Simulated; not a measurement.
Reactions of C₅H₁₄Si (`CC(C)(C)C[SiH3]`).

Gas-phase electronic energies from the program, PBE0-D4/def2-TZVP geometries. CCSD(T)/CBS is the MP2 limit (def2-TZVPP, def2-QZVPP) plus CCSD(T) − MP2 in def2-TZVPP, frozen cores. This one scheme is used for every species, atoms too. DFT in def2-TZVPP. B3LYP here is the variant with VWN-RPA as its local correlation; programs differ in this. Open shells (•) are unrestricted, without spin–orbit coupling. Spin–orbit coupling would lower the free atoms: a little for C, Si. For Ge outer-core shells are correlated without core-valence functions, so the limit isn't a true one: a few kJ/mol of doubt a bond, and 10 to 20 or more in all where bonds break to atoms. Scalar relativity is left out up to krypton. Each species was taken in one conformer, which may not be the lowest.

| reaction | CCSD(T)/CBS(def2) (kJ/mol) |
| --- | --- |
| `CC(C)(C)C[SiH3]` + H₂S → `CC(C)(C)CS` + SiH₄ | 35 |
| `CC(C)(C)C[SiH3]` + `[OH][GeH]([F])[F]` → `[F][GeH]([F])[O][SiH3]` + `CC(C)(C)C` | -111 |
| `CC(C)(C)C[SiH3]` → 5 C• + 14 H• + Si• | 7562 |
| `CC(C)(C)C[SiH3]` + `N[SiH](N)Cl` → `N[SiH](Cl)N[SiH3]` + `CC(C)(C)C` | ? |
| `CC(C)(C)C[SiH3]` + `NN` → `CC(C)(C)NN` + `C[SiH3]` | -6 |
| `CC(C)(C)C[SiH3]` + `BBN` → `BB(N)[SiH3]` + `CC(C)(C)C` | ? |

Fill in the missing values. (An estimate is asked.)

The calculation gave: `CC(C)(C)C[SiH3]` + `N[SiH](N)Cl` → `N[SiH](Cl)N[SiH3]` + `CC(C)(C)C`: -66.6 kJ/mol; `CC(C)(C)C[SiH3]` + `BBN` → `BB(N)[SiH3]` + `CC(C)(C)C`: -3.8 kJ/mol.

Largest T1 diagnostic: 0.014, for `BB(N)[SiH3]`.

Wall times of runs on species here (3 to 20 atoms): PBE0-D4/def2-TZVPP single point (14 runs), 0.25 to 15 s each on 2 to 4 threads, plus one NVIDIA H100 GPU for 3 of the runs; PBE0-D4/def2-TZVP vibrational analysis (8 runs), 2.9 s to 2.4 min each on 2 to 4 threads. They ran on various AMD EPYC, Arm Neoverse and Intel Xeon processors (where recorded). Some hosts and some GPUs were shared, and the program was a development build.
